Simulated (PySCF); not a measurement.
A geometry optimisation, step by step.

Species: C6H8NP.
SMILES with atom numbers: `[CH3:1][c:2]1[cH:3][n:4][p:5][c:6]([CH3:7])[cH:8]1` (hydrogens: H9, H10, H11 on C1; H12 on C3; H13, H14, H15 on C7; H16 on C8)

Computed by this run: PBE0-D3(BJ)/def2-SVP geometry optimisation, gas phase in PySCF 2.14.0; density fitting, grid level 1; the optimiser is geomeTRIC in internal coordinates, started from a GFN2-xTB structure with every atom displaced at random (about 0.01 Å). The frame can shift and turn from step to step; on so coarse a grid that alone can change the energy by a few meV, and forces under 0.02 eV/Å are noise.

Step 0: E = -17109.7341 eV, largest atomic force 3.270 eV/Å
```
atom  x, y, z in Å  |  force x, y, z in eV/Å
C1     -2.175   -1.049    0.087   -1.259   2.177   0.273
C2     -1.089   -0.043   -0.109    0.300   0.011  -0.072
C3     -1.386    1.268   -0.490    2.296   0.407   0.184
N4     -0.456    2.235   -0.655   -3.225  -0.503  -0.206
P5      1.101    2.097   -0.470    2.265   0.011   0.258
C6      1.323    0.425    0.007    1.176   0.010  -0.017
C7      2.717   -0.103    0.276   -1.341  -0.083  -0.168
C8      0.253   -0.418    0.118   -1.242   0.227  -0.083
H9     -1.866   -2.028   -0.130    0.540  -1.787  -0.419
H10    -2.533   -1.011    1.131    0.043  -0.138  -0.003
H11    -3.054   -0.777   -0.539    0.310  -0.288   0.183
H12    -2.394    1.556   -0.648   -1.395   0.332  -0.262
H13     3.391    0.727    0.339    0.916   0.577   0.121
H14     2.715   -0.673    1.208    0.199  -0.105   0.246
H15     3.018   -0.770   -0.535    0.235  -0.167  -0.207
H16     0.417   -1.440    0.422    0.180  -0.681   0.170
```

Step 1: E = -17109.9804 eV, largest atomic force 0.668 eV/Å
```
atom  x, y, z in Å  |  force x, y, z in eV/Å
C1     -2.398   -0.976    0.157    0.248  -0.614  -0.089
C2     -1.276    0.006    0.023    0.040   0.076   0.022
C3     -1.568    1.347   -0.300   -0.601   0.092   0.019
N4     -0.715    2.337   -0.387    0.441   0.077  -0.068
P5      0.924    2.187   -0.181   -0.179   0.074  -0.013
C6      1.147    0.497    0.179   -0.137   0.006   0.033
C7      2.534   -0.018    0.426    0.107   0.106  -0.005
C8      0.046   -0.367    0.257    0.149  -0.122   0.025
H9     -2.060   -2.017   -0.052   -0.114   0.434   0.101
H10    -2.812   -0.970    1.177   -0.035   0.023   0.044
H11    -3.216   -0.749   -0.535   -0.121   0.070  -0.062
H12    -2.634    1.608   -0.478    0.271  -0.126   0.030
H13     3.263    0.810    0.481   -0.059  -0.135  -0.016
H14     2.586   -0.578    1.373    0.019  -0.016   0.000
H15     2.856   -0.696   -0.382   -0.003   0.006   0.028
H16     0.239   -1.416    0.525   -0.024   0.049  -0.050
```

Step 2: E = -17109.9912 eV, largest atomic force 0.155 eV/Å
```
atom  x, y, z in Å  |  force x, y, z in eV/Å
C1     -2.391   -0.980    0.158    0.022  -0.142  -0.042
C2     -1.278    0.016    0.029   -0.048   0.079   0.015
C3     -1.579    1.356   -0.297    0.022  -0.041  -0.016
N4     -0.712    2.340   -0.400    0.113  -0.014   0.028
P5      0.922    2.195   -0.178   -0.137   0.056  -0.044
C6      1.146    0.505    0.187   -0.039  -0.050   0.041
C7      2.532   -0.024    0.429    0.007   0.047   0.006
C8      0.046   -0.358    0.258    0.046  -0.026  -0.016
H9     -2.045   -2.006   -0.051   -0.018   0.087   0.017
H10    -2.807   -0.979    1.179   -0.013   0.015  -0.001
H11    -3.216   -0.753   -0.533   -0.001   0.015   0.023
H12    -2.638    1.607   -0.486    0.069  -0.003   0.015
H13     3.273    0.789    0.479   -0.004  -0.014  -0.009
H14     2.584   -0.587    1.375   -0.002  -0.002  -0.001
H15     2.841   -0.706   -0.379   -0.008  -0.008  -0.001
H16     0.238   -1.410    0.511   -0.010   0.000  -0.017
```

Step 3: E = -17109.9921 eV, largest atomic force 0.076 eV/Å
```
atom  x, y, z in Å  |  force x, y, z in eV/Å
C1     -2.393   -0.982    0.157   -0.037   0.065  -0.009
C2     -1.279    0.016    0.031    0.026   0.021   0.009
C3     -1.572    1.357   -0.294   -0.037  -0.044  -0.005
N4     -0.705    2.341   -0.400    0.054  -0.016   0.015
P5      0.926    2.193   -0.180   -0.065  -0.008  -0.002
C6      1.142    0.502    0.190    0.028  -0.019   0.015
C7      2.530   -0.021    0.431   -0.014  -0.028   0.005
C8      0.044   -0.364    0.257    0.039   0.041  -0.019
H9     -2.047   -2.002   -0.053    0.019  -0.036  -0.012
H10    -2.809   -0.980    1.179    0.001   0.006  -0.007
H11    -3.220   -0.750   -0.530    0.009   0.000   0.015
H12    -2.626    1.612   -0.482   -0.039   0.015  -0.003
H13     3.271    0.790    0.473    0.006   0.015  -0.005
H14     2.586   -0.582    1.378    0.002   0.001   0.002
H15     2.836   -0.708   -0.376    0.001  -0.011   0.000
H16     0.234   -1.418    0.500    0.006  -0.004   0.001
```

Step 4: E = -17109.9925 eV, largest atomic force 0.043 eV/Å
```
atom  x, y, z in Å  |  force x, y, z in eV/Å
C1     -2.394   -0.977    0.156   -0.003   0.029   0.013
C2     -1.277    0.016    0.032   -0.034  -0.005  -0.006
C3     -1.575    1.356   -0.293    0.030  -0.019   0.016
N4     -0.707    2.338   -0.398    0.036   0.014  -0.004
P5      0.923    2.192   -0.180   -0.012   0.013   0.008
C6      1.145    0.501    0.191    0.008  -0.019   0.001
C7      2.531   -0.024    0.432   -0.004  -0.007  -0.005
C8      0.048   -0.364    0.255   -0.012   0.026  -0.012
H9     -2.051   -1.999   -0.056    0.007  -0.041  -0.009
H10    -2.810   -0.976    1.178    0.004  -0.003  -0.001
H11    -3.220   -0.741   -0.530    0.004   0.000  -0.001
H12    -2.630    1.610   -0.477   -0.027   0.008  -0.004
H13     3.274    0.787    0.471    0.004   0.007  -0.003
H14     2.588   -0.581    1.381    0.000   0.005   0.002
H15     2.836   -0.714   -0.373   -0.001  -0.005   0.003
H16     0.237   -1.419    0.496   -0.001  -0.004   0.004
```

Step 5: E = -17109.9927 eV, largest atomic force 0.020 eV/Å
```
atom  x, y, z in Å  |  force x, y, z in eV/Å
C1     -2.393   -0.978    0.156    0.003   0.008   0.004
C2     -1.279    0.019    0.031    0.002   0.005  -0.005
C3     -1.575    1.359   -0.292    0.001  -0.003   0.005
N4     -0.705    2.340   -0.396    0.010  -0.001   0.001
P5      0.925    2.193   -0.179   -0.003   0.015   0.004
C6      1.146    0.501    0.190   -0.011  -0.007  -0.002
C7      2.531   -0.028    0.432    0.002   0.007  -0.006
C8      0.046   -0.361    0.253    0.003  -0.020   0.002
H9     -2.048   -1.999   -0.059   -0.002   0.000  -0.002
H10    -2.808   -0.978    1.178    0.001  -0.003   0.002
H11    -3.221   -0.742   -0.529   -0.005   0.001  -0.006
H12    -2.631    1.616   -0.476    0.003   0.002   0.000
H13     3.276    0.781    0.467    0.000  -0.003  -0.004
H14     2.586   -0.582    1.383    0.001   0.005   0.003
H15     2.832   -0.722   -0.370   -0.003  -0.002   0.004
H16     0.234   -1.416    0.494   -0.001  -0.004   0.000
```

Problem. Summarise the path.

Solution. The energy falls by 24.95 kJ/mol from step 0 to step 5; nine tenths of that is first reached at step 1. It falls at every step. The largest force goes from 3.270 to 0.020 eV/Å. Among the bonds N4–P5 changes most, from 1.575 to 1.651 Å; the atoms move by 0.059 Å rms after alignment.

The cost below is that of the whole optimisation. Time: 63 s wall; peak memory 0.63 GiB. Hardware: Arm Neoverse V2, one thread, no GPU, shared host.
